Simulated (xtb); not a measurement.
xtb input (GFN2-xTB):

```bash
xtb mol.xyz --gfn 2 --sp --chrg 0 --uhf 1
```
mol.xyz:
```
17

C      2.02166073    -0.79252982     0.11760948
C      0.57899223    -0.40658639     0.40581896
C     -0.45405102    -1.00671627    -0.57213724
C     -1.60422231    -0.05921005    -0.51208545
C     -1.23433709     1.20309518     0.19644204
C      0.29599430     1.10289724     0.33287285
H      2.31674680    -0.46199058    -0.88196660
H      2.70667420    -0.33643618     0.83579751
H      2.16172318    -1.87476082     0.16579700
H      0.31704085    -0.74786104     1.41392682
H     -0.02186878    -1.04974372    -1.58561309
H     -0.72287468    -2.03808157    -0.32068022
H     -2.58180050    -0.25882671    -0.92765745
H     -1.55713971     2.10629025    -0.33135866
H     -1.70539840     1.25487022     1.19021339
H      0.77333207     1.51389089    -0.56242990
H      0.68934394     1.64694989     1.19284743
```

End of the output:

```
         :::::::::::::::::::::::::::::::::::::::::::::::::::::
         ::                     SUMMARY                     ::
         :::::::::::::::::::::::::::::::::::::::::::::::::::::
         :: total energy             -18.391075742355 Eh    ::
         :: gradient norm              0.015670212517 Eh/a0 ::
         :: HOMO-LUMO gap              9.522383140114 eV    ::
         ::.................................................::
         :: SCC energy               -18.657121985965 Eh    ::
         :: -> isotropic ES            0.003390180991 Eh    ::
         :: -> anisotropic ES          0.005384122424 Eh    ::
         :: -> anisotropic XC          0.011589416473 Eh    ::
         :: -> dispersion             -0.010236916246 Eh    ::
         :: repulsion energy           0.266046243610 Eh    ::
         :: add. restraining           0.000000000000 Eh    ::
         :: total charge              -0.000000000000 e     ::
         :::::::::::::::::::::::::::::::::::::::::::::::::::::

           -------------------------------------------------
          |                Property Printout                |
           -------------------------------------------------

    * Orbital Energies and Occupations

         #    Occupation            Energy/Eh            Energy/eV
      -------------------------------------------------------------
         1        2.0000           -0.6311735             -17.1751
       ...           ...                  ...                  ...
         6        2.0000           -0.5397064             -14.6862
         7        2.0000           -0.5182439             -14.1021
         8        2.0000           -0.5056966             -13.7607
         9        2.0000           -0.4879721             -13.2784
        10        2.0000           -0.4765313             -12.9671
        11        2.0000           -0.4673224             -12.7165
        12        2.0000           -0.4504238             -12.2567
        13        2.0000           -0.4404621             -11.9856
        14        2.0000           -0.4376444             -11.9089
        15        2.0000           -0.4336204             -11.7994
        16        2.0000           -0.4241085             -11.5406
        17        2.0000           -0.4155000             -11.3063
        18        1.0000           -0.2850583              -7.7568 (HOMO)
        19                          0.0648828               1.7656 (LUMO)
        20                          0.0779037               2.1199
        21                          0.0848120               2.3079
        22                          0.1038091               2.8248
        23                          0.1338476               3.6422
        24                          0.1413310               3.8458
        25                          0.1664501               4.5293
        26                          0.1797835               4.8922
        27                          0.1864615               5.0739
        28                          0.2032153               5.5298
        29                          0.2232862               6.0759
       ...                                ...                  ...
        35                          0.3892511              10.5921
      -------------------------------------------------------------
                  HL-Gap            0.3499411 Eh            9.5224 eV
             Fermi-level           -0.2301834 Eh           -6.2636 eV

     #   Z          covCN         q      C6AA      α(0)
     1   6 C        3.750    -0.102    22.515     6.767
     2   6 C        3.875    -0.014    20.773     6.480
     3   6 C        3.819    -0.055    21.540     6.605
     4   6 C        2.919    -0.077    29.911     8.969
     5   6 C        3.815    -0.050    21.456     6.593
     6   6 C        3.832    -0.059    21.618     6.615
     7   1 H        0.924     0.033     2.548     2.496
     8   1 H        0.924     0.033     2.545     2.495
     9   1 H        0.924     0.033     2.543     2.494
    10   1 H        0.924     0.028     2.609     2.526
    11   1 H        0.923     0.044     2.398     2.422
    12   1 H        0.924     0.034     2.529     2.487
    13   1 H        0.926     0.018     2.762     2.599
    14   1 H        0.924     0.036     2.507     2.476
    15   1 H        0.923     0.040     2.454     2.450
    16   1 H        0.924     0.032     2.555     2.500
    17   1 H        0.924     0.025     2.654     2.548

 Mol. C6AA /au·bohr⁶  :       2134.461394
 Mol. C8AA /au·bohr⁸  :      46271.406812
 Mol. α(0) /au        :         69.520852

Wiberg/Mayer (AO) data.
largest (>0.10) Wiberg bond orders for each atom

 ---------------------------------------------------------------------------
     #   Z sym  total        # sym  WBO       # sym  WBO       # sym  WBO
 ---------------------------------------------------------------------------
     1   6 C    3.997 --     2 C    1.014     9 H    0.986     8 H    0.986
                             7 H    0.986
     2   6 C    3.995 --     1 C    1.014     6 C    0.995     3 C    0.987
                            10 H    0.971
     3   6 C    3.998 --     4 C    1.074     2 C    0.987    12 H    0.958
                            11 H    0.936
     4   6 C    3.276 --     3 C    1.074     5 C    1.070    13 H    0.976
     5   6 C    3.998 --     4 C    1.070     6 C    1.001    14 H    0.957
                            15 H    0.940
     6   6 C    3.997 --     5 C    1.001     2 C    0.995    17 H    0.981
                            16 H    0.979
     7   1 H    0.999 --     1 C    0.986
     8   1 H    0.999 --     1 C    0.986
     9   1 H    0.999 --     1 C    0.986
    10   1 H    0.999 --     2 C    0.971
    11   1 H    0.996 --     3 C    0.936
    12   1 H    0.998 --     3 C    0.958
    13   1 H    0.999 --     4 C    0.976
    14   1 H    0.998 --     5 C    0.957
    15   1 H    0.996 --     5 C    0.940
    16   1 H    0.999 --     6 C    0.979
    17   1 H    0.999 --     6 C    0.981
 ---------------------------------------------------------------------------

Topologies differ in total number of bonds
Writing topology from bond orders to xtbtopo.mol

molecular dipole:
                 x           y           z       tot (Debye)
 q only:        0.131       0.012       0.034
   full:        0.148       0.015       0.043       0.393
molecular quadrupole (traceless):
                xx          xy          yy          xz          yz          zz
Note: The following floating-point exceptions are signalling: IEEE_UNDERFLOW_FLAG IEEE_DENORMAL
normal termination of xtb
 q only:       -0.452      -0.475       0.599      -0.367       0.345      -0.147
  q+dip:       -1.147      -0.313       0.674      -0.510       0.343       0.474
   full:       -0.887      -0.398       0.654      -0.499       0.329       0.233

           -------------------------------------------------
          | TOTAL ENERGY              -18.391075742355 Eh   |
          | GRADIENT NORM               0.015670212517 Eh/α |
          | HOMO-LUMO GAP               9.522383140114 eV   |
           -------------------------------------------------

------------------------------------------------------------------------
------------------------------------------------------------------------
 total:
 SCF:
```
